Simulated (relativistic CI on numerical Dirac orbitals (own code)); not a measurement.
# Forbidden transitions in Bh³⁹⁺

These numbers are calculated, not measured: Dirac-Coulomb-Breit CI, separate exchange-only KLI orbitals for each configuration, model QED, unscaled Slater integrals (own radial code, finite nucleus).

CI space (outside the closed core [Kr] 4d10 4f14): 5s2 5p6, 5s2 5p5 5d, 5s2 5p5 5f, 5s 5p6 5d, 5s2 5p5 5g, 5s 5p6 5f, 5s2 5p5 6s, 5s 5p6 5g, 5p6 5d2, 5p5 5d3, 5p5 5d2 5f, 5p5 5d2 5g, 5p5 5d2 6s. Double excitations out of closed p, d and f shells are left out; levels of such configurations are missing from the list, as are those of other unlisted configurations, and high levels can miss mixing partners.

| λ vac (nm) | Lower | Upper | Type | A (s⁻¹) | gf | Branching (%) |
| --- | --- | --- | --- | --- | --- | --- |
| 2.5313 | 5s 5p6 5d 3D_3 [26] | 5p6 5d2 1D_2 [61] | E2 | 6.20e+08 | 2.98e-04 | n/a |
| 2.5410 | 5s 5p6 5d 3D_1 [24] | 5p6 5d2 3P_1 [58] | E2 | 1.29e+09 | 3.75e-04 | n/a |
| 2.5453 | 5s 5p6 5d 3D_3 [26] | 5p6 5d2 3F_4 [60] | E2 | 1.73e+09 | 1.51e-03 | n/a |
| 2.5469 | 5s 5p6 5d 3D_1 [24] | 5p6 5d2 3P_2 [57] | E2 | 8.91e+08 | 4.33e-04 | n/a |
| 2.5568 | 5s 5p6 5d 3D_2 [25] | 5p6 5d2 3P_2 [57] | E2 | 4.54e+08 | 2.23e-04 | n/a |
| 2.5629 | 5s 5p6 5d 1D_2 [27] | 5p6 5d2 1D_2 [61] | E2 | 2.25e+09 | 1.11e-03 | n/a |
| 2.5647 | 5s 5p6 5d 3D_1 [24] | 5p6 5d2 3F_3 [56] | E2 | 5.47e+08 | 3.78e-04 | n/a |
| 2.5747 | 5s 5p6 5d 3D_2 [25] | 5p6 5d2 3F_3 [56] | E2 | 9.42e+08 | 6.56e-04 | n/a |
| 2.5772 | 5s 5p6 5d 1D_2 [27] | 5p6 5d2 3F_4 [60] | E2 | 1.17e+09 | 1.05e-03 | n/a |
| 2.7053 | 5s 5p6 5d 3D_2 [25] | 5p6 5d2 3P_0 [55] | E2 | 2.10e+09 | 2.30e-04 | n/a |
| 2.7067 | 5s 5p6 5d 3D_3 [26] | 5p6 5d2 3P_1 [58] | E2 | 9.81e+08 | 3.23e-04 | n/a |
| 2.7135 | 5s 5p6 5d 3D_3 [26] | 5p6 5d2 3P_2 [57] | E2 | 8.07e+08 | 4.45e-04 | n/a |
| 2.7337 | 5s 5p6 5d 3D_3 [26] | 5p6 5d2 3F_3 [56] | E2 | 6.00e+08 | 4.70e-04 | n/a |
| 2.7388 | 5s 5p6 5d 3D_1 [24] | 5p6 5d2 3F_2 [54] | E2 | 6.59e+08 | 3.71e-04 | n/a |
| 2.7497 | 5s 5p6 5d 1D_2 [27] | 5p6 5d2 3P_2 [57] | E2 | 2.99e+08 | 1.70e-04 | n/a |
| 2.7502 | 5s 5p6 5d 3D_2 [25] | 5p6 5d2 3F_2 [54] | E2 | 1.31e+09 | 7.41e-04 | n/a |
| 2.7705 | 5s 5p6 5d 1D_2 [27] | 5p6 5d2 3F_3 [56] | E2 | 2.79e+08 | 2.24e-04 | n/a |
| 4.1492 | 5s2 5p5 5d 3P°_1 [3] | 5s2 5p5 6s 3P°_2 [22] | E2 | 8.75e+07 | 1.13e-04 | 14.5 |
| 4.1894 | 5s2 5p5 5d 3D°_2 [5] | 5s2 5p5 6s 3P°_2 [22] | E2 | 1.04e+08 | 1.37e-04 | 17.3 |
| 4.6207 | 5s2 5p5 5d 3F°_4 [6] | 5s2 5p5 6s 3P°_2 [22] | E2 | 1.91e+08 | 3.05e-04 | 31.6 |

Terms are leading LS components. Brackets give the number of a level in order of energy, since labels repeat. The list gives strong lines, with weight on those to low levels, among the lowest 200 of 1252 levels, so that lines to higher ones, which can be the strongest, are missing. Levels whose partners in the same complex of configurations lie outside the list can be far off, and so can their lines. Rates are taken at the computed energies, electric ones in the length gauge.

At this charge energies of transitions that change n are usually good to better than 1 %, and those within a shell (Δn = 0) to a few per cent.

LS names give the leading component of a level, which can be under half, so a name can repeat, a term be missing and a line seem to break the LS rules.

The run behind this took 2.2 s of wall time on one thread of Arm Neoverse N1. The host was shared with other jobs, which can slow a run.
